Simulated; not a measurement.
`[SiH3][SiH]1[CH2][GeH2]1` + `CC(N)N` → `CC(N)N[SiH3]` + `[CH2]1[SiH2][GeH2]1`  (cleavage of the Si–Si bond)

Computed with an electronic-structure code on PBE0-D4/def2-TZVP structures; ΔE is electronic, products minus reactants. CCSD(T)/CBS adds triple-zeta CCSD(T) − MP2 to the extrapolated MP2 energy (def2 sets, frozen cores). Functionals use def2-TZVPP. B3LYP here is the variant with VWN-RPA as its local correlation; programs differ in this. For Ge outer-core shells are correlated without core-valence functions, which leaves a few kJ/mol of doubt a bond. Scalar relativity is left out up to krypton. Each species was taken in one conformer, which may not be the lowest.

Problem. Is it downhill or uphill in electronic energy at CCSD(T)/CBS, and by how much? (Estimate.)

Solution. The program gave: Downhill: ΔE = -29.5 kJ/mol.

Problem. What do these levels give: B3LYP-D4, ωB97X-V, B2PLYP, PBE0, SCS-MP2/def2-TZVPP, CCSD/def2-TZVPP? (Best estimate.)

Solution. Computed: B3LYP-D4 -32.6, ωB97X-V -32.0, B2PLYP -34.2, PBE0 -18.9, SCS-MP2/def2-TZVPP -38.9, CCSD/def2-TZVPP -32.9 kJ/mol.

Largest T1 diagnostic among the species: 0.013.

In def2-TZVPP, CCSD(T) changes the Hartree–Fock value by +15.6 kJ/mol (the triples alone add +2.4 kJ/mol) and MP2 changes it by +10.2 kJ/mol. From PBE to PBE0 (25 % exact exchange), in def2-TZVPP and without D4, ΔE moves by −4.7 kJ/mol.

Wall-clock times of runs on species here (9 to 15 atoms): PBE0-D4/def2-TZVPP single point (4 runs), 3.6 to 4.5 s each; wB97X-V/def2-TZVPP single point (4 runs), 10 to 11 s each; PBE0-D4/def2-TZVP relaxation (4 runs), 26 to 63 s each; CCSD(T)/def2-TZVPP single point (4 runs), 81 s to 18 min each. They ran on 2 to 4 threads of various Arm Neoverse and Intel Xeon processors (where recorded). Some hosts were shared, and the program was a development build.
